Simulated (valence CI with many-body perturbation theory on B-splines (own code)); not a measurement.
**Ds¹⁰³⁺: electric-dipole lines**

Method: valence CI with perturbative core correlation (CI+MBPT): five valence electrons over a frozen Dirac-Fock core [He], a basis of 11 s, 11 p, 10 d, 8 f, 5 g, 2 h functions for each j, with the one-electron correlation potential Σ1, the two-electron term Σ2, the three-electron term Σ3, Breit, model QED; selected CI, second order for the rest, scaled by the run's own slope (own B-spline code, finite nucleus).

No measured spectrum was set against this ion. As an estimate, large intervals hold to a few tenths of a per cent, small ones and those within an open d or f shell to about a per cent. Among the levels kept, up to 5000 cm⁻¹ of a level comes from second order outside the variational space, and about a tenth of that is noise between levels of different J, which matters for small intervals.

Lines 101 to 150 of 600 in falling wavelength, among levels below 35933 eV, chosen from the strongest by gf and those to the six lowest levels. Wavelengths and rates use the calculated energies. Electric multipoles are in the length gauge, E1 and E2 with the static RPA response of the core. Weak lines are less certain than strong ones. Lines between different terms over intervals too small for the method are left out, as are lines whose strength nearly cancels. The highest levels of a list are the least certain.

Levels are named by their leading jj configuration (3d3/2^4 stands for four electrons in 3d with j = 3/2), which in mixed levels can hold well under half, so a name can repeat and another be missing. Letters in brackets count levels of one name in rising energy.

| λ vac (Å) | Upper | Lower | A (s⁻¹) | S (a.u.) |
| --- | --- | --- | --- | --- |
| 16.95 | (2s 2p1/2^2 2p3/2 3d5/2) J=3/2 [b] | (2s^2 2p1/2 2p3/2 3d5/2) J=3/2 [a] | 1.09e+11 | 1.04e-03 |
| 16.93 | (2s 2p1/2^2 2p3/2 3d5/2) J=7/2 [b] | (2s^2 2p1/2 2p3/2 3d5/2) J=7/2 [a] | 2.83e+10 | 5.43e-04 |
| 16.92 | (2s^2 2p1/2 2p3/2 3d5/2) J=3/2 [a] | (2s^2 2p1/2 2p3/2 3p3/2) J=3/2 [b] | 5.01e+11 | 4.80e-03 |
| 16.86 | (2s 2p1/2^2 2p3/2 3d5/2) J=5/2 [a] | (2s 2p1/2^2 2p3/2 3p3/2) J=5/2 [a] | 5.82e+11 | 8.25e-03 |
| 16.85 | (2s 2p1/2^2 2p3/2 3p1/2) J=3/2 [b] | (2s^2 2p1/2 2p3/2 3p1/2) J=5/2 | 1.32e+11 | 1.25e-03 |
| 16.77 | (2s 2p1/2^2 2p3/2 3d5/2) J=7/2 [a] | (2s 2p1/2^2 2p3/2 3p3/2) J=5/2 [a] | 1.12e+12 | 2.08e-02 |
| 16.67 | (2s 2p1/2^2 2p3/2 3d5/2) J=3/2 [a] | (2s 2p1/2^2 2p3/2 3p3/2) J=1/2 [a] | 5.30e+11 | 4.85e-03 |
| 16.63 | (2s^2 2p1/2 2p3/2 3d5/2) J=5/2 [b] | (2s^2 2p1/2 2p3/2 3p3/2) J=5/2 [b] | 2.67e+11 | 3.63e-03 |
| 16.60 | (2s 2p1/2^2 2p3/2 3d5/2) J=3/2 [b] | (2s 2p1/2^2 2p3/2 3p3/2) J=1/2 [b] | 9.20e+11 | 8.30e-03 |
| 16.57 | (2s^2 2p1/2 2p3/2 3d5/2) J=7/2 [b] | (2s^2 2p1/2 2p3/2 3p3/2) J=5/2 [b] | 1.23e+12 | 2.21e-02 |
| 16.55 | (2s^2 2p1/2 2p3/2 3d5/2) J=5/2 [b] | (2s^2 2p1/2 2p3/2 3p3/2) J=3/2 [b] | 1.10e+12 | 1.47e-02 |
| 16.54 | (2s 2p1/2^2 2p3/2 3d5/2) J=9/2 | (2s 2p1/2^2 2p3/2 3p3/2) J=7/2 | 1.49e+12 | 3.32e-02 |
| 16.53 | (2s 2p1/2^2 2p3/2 3d5/2) J=5/2 [b] | (2s 2p1/2^2 2p3/2 3p3/2) J=3/2 [b] | 8.74e+11 | 1.17e-02 |
| 16.52 | (2s^2 2p1/2^2 3d5/2) J=5/2 | (2s^2 2p1/2^2 3p3/2) J=3/2 | 1.56e+12 | 2.09e-02 |
| 16.49 | (2s 2p1/2^2 2p3/2 3s) J=3/2 [b] | (2s^2 2p1/2 2p3/2 3s) J=5/2 | 7.99e+10 | 7.07e-04 |
| 16.45 | (2s^2 2p1/2 2p3/2 3d5/2) J=7/2 [a] | (2s^2 2p1/2 2p3/2 3p3/2) J=7/2 | 4.82e+10 | 8.48e-04 |
| 16.39 | (2s 2p1/2^2 2p3/2 3d5/2) J=3/2 [a] | (2s 2p1/2^2 2p3/2 3p3/2) J=5/2 [a] | 1.47e+11 | 1.27e-03 |
| 16.37 | (2s 2p1/2^2 2p3/2 3d5/2) J=7/2 [b] | (2s 2p1/2^2 2p3/2 3p3/2) J=5/2 [b] | 1.49e+12 | 2.57e-02 |
| 16.36 | (2s 2p1/2^2 2p3/2 3d5/2) J=3/2 [b] | (2s 2p1/2^2 2p3/2 3p3/2) J=3/2 [b] | 2.15e+11 | 1.86e-03 |
| 16.34 | (2s 2p1/2^2 2p3/2 3p3/2) J=3/2 [b] | (2s^2 2p1/2 2p3/2 3p3/2) J=1/2 [a] | 1.20e+11 | 1.03e-03 |
| 16.32 | (2s^2 2p1/2 2p3/2 3d5/2) J=7/2 [a] | (2s^2 2p1/2 2p3/2 3p3/2) J=5/2 [a] | 1.63e+12 | 2.79e-02 |
| 16.27 | (2s^2 2p1/2 2p3/2 3d5/2) J=9/2 | (2s^2 2p1/2 2p3/2 3p3/2) J=7/2 | 1.62e+12 | 3.45e-02 |
| 16.18 | (2s 2p1/2^2 2p3/2 3d5/2) J=5/2 [a] | (2s 2p1/2^2 2p3/2 3p3/2) J=3/2 [a] | 9.19e+11 | 1.15e-02 |
| 16.06 | (2s^2 2p1/2 2p3/2 3d5/2) J=3/2 [b] | (2s^2 2p1/2 2p3/2 3p3/2) J=5/2 [b] | 1.07e+11 | 8.76e-04 |
| 16.00 | (2s 2p1/2^2 2p3/2 3d5/2) J=1/2 | (2s 2p1/2^2 2p3/2 3p3/2) J=1/2 [a] | 1.26e+12 | 5.11e-03 |
| 15.94 | (2s^2 2p1/2 2p3/2 3d5/2) J=5/2 [a] | (2s^2 2p1/2 2p3/2 3p3/2) J=3/2 [a] | 1.11e+12 | 1.33e-02 |
| 15.92 | (2s 2p1/2^2 2p3/2 3d5/2) J=5/2 [b] | (2s 2p1/2^2 2p3/2 3p3/2) J=5/2 [b] | 2.20e+11 | 2.62e-03 |
| 15.84 | (2s^2 2p1/2 2p3/2 3d5/2) J=3/2 [a] | (2s^2 2p1/2 2p3/2 3p3/2) J=3/2 [a] | 5.72e+10 | 4.49e-04 |
| 15.83 | (2s^2 2p1/2 2p3/2 3d5/2) J=1/2 | (2s^2 2p1/2 2p3/2 3p3/2) J=3/2 [b] | 1.22e+11 | 4.78e-04 |
| 15.81 | (2s^2 2p1/2 2p3/2 3d5/2) J=5/2 [a] | (2s^2 2p1/2 2p3/2 3p3/2) J=5/2 [a] | 5.11e+10 | 5.98e-04 |
| 15.80 | (2s^2 2p1/2 2p3/2 3d5/2) J=3/2 [a] | (2s^2 2p1/2 2p3/2 3p3/2) J=1/2 [a] | 9.15e+11 | 7.12e-03 |
| 15.75 | (2s 2p1/2^2 2p3/2 3d5/2) J=3/2 [a] | (2s 2p1/2^2 2p3/2 3p3/2) J=3/2 [a] | 9.61e+11 | 7.41e-03 |
| 15.70 | (2s 2p1/2^2 2p3/2 3d5/2) J=5/2 [a] | (2s 2p1/2^2 2p3/2 3p3/2) J=7/2 | 5.39e+10 | 6.18e-04 |
| 15.63 | (2s 2p1/2^2 2p3/2 3d5/2) J=7/2 [a] | (2s 2p1/2^2 2p3/2 3p3/2) J=7/2 | 3.95e+11 | 5.96e-03 |
| 15.51 | (2s^2 2p1/2 2p3/2 3d5/2) J=5/2 [b] | (2s^2 2p1/2 2p3/2 3p3/2) J=7/2 | 4.85e+10 | 5.36e-04 |
| 15.45 | (2s^2 2p1/2 2p3/2 3d5/2) J=7/2 [b] | (2s^2 2p1/2 2p3/2 3p3/2) J=7/2 | 3.78e+11 | 5.51e-03 |
| 15.39 | (2s^2 2p1/2 2p3/2 3d5/2) J=5/2 [b] | (2s^2 2p1/2 2p3/2 3p3/2) J=5/2 [a] | 2.92e+11 | 3.15e-03 |
| 15.29 | (2s 2p1/2^2 2p3/2^2) J=3/2 | (2s^2 2p1/2 2p3/2^2) J=5/2 | 1.67e+11 | 1.18e-03 |
| 15.15 | (2s 2p1/2^2 2p3/2 3d5/2) J=1/2 | (2s 2p1/2^2 2p3/2 3p3/2) J=3/2 [a] | 4.00e+11 | 1.37e-03 |
| 15.12 | (2s 2p1/2^2 2p3/2^2) J=1/2 | (2s^2 2p1/2 2p3/2^2) J=3/2 | 1.05e+07 | 3.57e-08 |
| 15.06 | (2s 2p1/2^2 2p3/2^2) J=3/2 | (2s^2 2p1/2 2p3/2^2) J=3/2 | 4.48e+10 | 3.02e-04 |
| 15.01 | (2s^2 2p1/2 2p3/2 3d5/2) J=3/2 [b] | (2s^2 2p1/2 2p3/2 3p3/2) J=3/2 [a] | 8.76e+11 | 5.85e-03 |
| 14.97 | (2s^2 2p1/2 2p3/2 3d5/2) J=3/2 [b] | (2s^2 2p1/2 2p3/2 3p3/2) J=1/2 [a] | 1.01e+11 | 6.69e-04 |
| 14.88 | (2s^2 2p1/2 2p3/2 3d5/2) J=1/2 | (2s^2 2p1/2 2p3/2 3p3/2) J=3/2 [a] | 3.30e+11 | 1.07e-03 |
| 14.84 | (2s^2 2p1/2 2p3/2 3d5/2) J=1/2 | (2s^2 2p1/2 2p3/2 3p3/2) J=1/2 [a] | 5.40e+11 | 1.74e-03 |
| 14.76 | (2p1/2^2 2p3/2^3) J=3/2 | (2s 2p1/2 2p3/2^3) J=5/2 | 2.77e+11 | 1.76e-03 |
| 13.83 | (2s 2p1/2^2 2p3/2 3d5/2) J=3/2 [b] | (2s 2p1/2^2 2p3/2 3p3/2) J=1/2 [a] | 1.16e+11 | 6.06e-04 |
| 13.50 | (2s^2 2p1/2^2 7p1/2) J=1/2 | (2s^2 2p1/2^2 6d3/2) J=3/2 | 2.02e+13 | 4.90e-02 |
| 13.47 | (2s^2 2p1/2^2 7s) J=1/2 | (2s^2 2p1/2^2 6p3/2) J=3/2 | 2.86e+13 | 6.90e-02 |
| 10.61 | (2s 2p1/2^2 2p3/2 3s) J=3/2 [a] | (2s^2 2p1/2^2 4s) J=1/2 | 6.35e+11 | 1.50e-03 |

The run behind this needed 87 s of wall time on one thread of Arm Neoverse V1. The host was shared with other jobs, which can slow a run.
